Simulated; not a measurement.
Reactions of CH₇NOSn (`C[NH][SnH2][OH]`).

Isolated molecules relaxed with PBE0-D4/def2-TZVP; ΔE leaves out vibrations. CCSD(T)/CBS adds triple-zeta CCSD(T) − MP2 to the extrapolated MP2 energy (def2 sets, frozen cores). This one scheme is used for every species. Functionals use def2-TZVPP. B3LYP here is the variant with VWN-RPA as its local correlation; programs differ in this. def2 core potentials past Kr. For Se, Sn outer-core shells are correlated without core-valence functions, which leaves a few kJ/mol of doubt a bond. Scalar relativity is left out up to krypton. Each species was taken in one conformer, which may not be the lowest.

```
                                                                reaction  MP2/CBS(def2) (kJ/mol)  HF/CBS(def2) (kJ/mol)  B3LYP-D4 (kJ/mol)  B2PLYP (kJ/mol)  CCSD(T)/CBS(def2) (kJ/mol)
                 `C[NH][SnH2][OH]` + `COCO` → `[OH][SnH2][OH]` + `CNCOC`                     -47                    -41                -44              -45                         -44
          `C[NH][SnH2][OH]` + `CB(Cl)Cl` → `[OH][SnH2][Cl]` + `CNB(C)Cl`                    -146                   -166               -154             -151                        -148
            `C[NH][SnH2][OH]` + `O[SiH3]` → `O[SiH2][SnH2][OH]` + CH₃NH₂                      -5                     -5                -17              -11                         -10
                      `C[NH][SnH2][OH]` + H–F → `[OH][SnH2][F]` + CH₃NH₂                     -54                    -88                -70              -71                         -59
`C[NH][SnH2][OH]` + `CN[SiH](O)O` → `CN(C)[SiH](O)O` + `[NH2][SnH2][OH]`                     -10                     -2                 -8               -8                          -9
     `C[NH][SnH2][OH]` + `OC(O)[SeH]` → `C[Se]C(O)O` + `[NH2][SnH2][OH]`                     -55                    -46                -45              -48                         -51
```

Largest T1 diagnostic: 0.014, for `[OH][SnH2][F]`.

Wall times of runs on species here (2 to 15 atoms): PBE0-D4/def2-TZVPP single point (17 runs), 0.15 to 4.4 s each on 2 to 4 threads, plus one NVIDIA H100 GPU for one of the runs; PBE0-D4/def2-TZVP vibrational analysis (13 runs), 1.2 s to 2.7 min each on 2 to 4 threads. They ran on various AMD EPYC, Arm Neoverse and Intel Xeon processors (where recorded). Some hosts and some GPUs were shared, so the times are rough. The program was a development build.
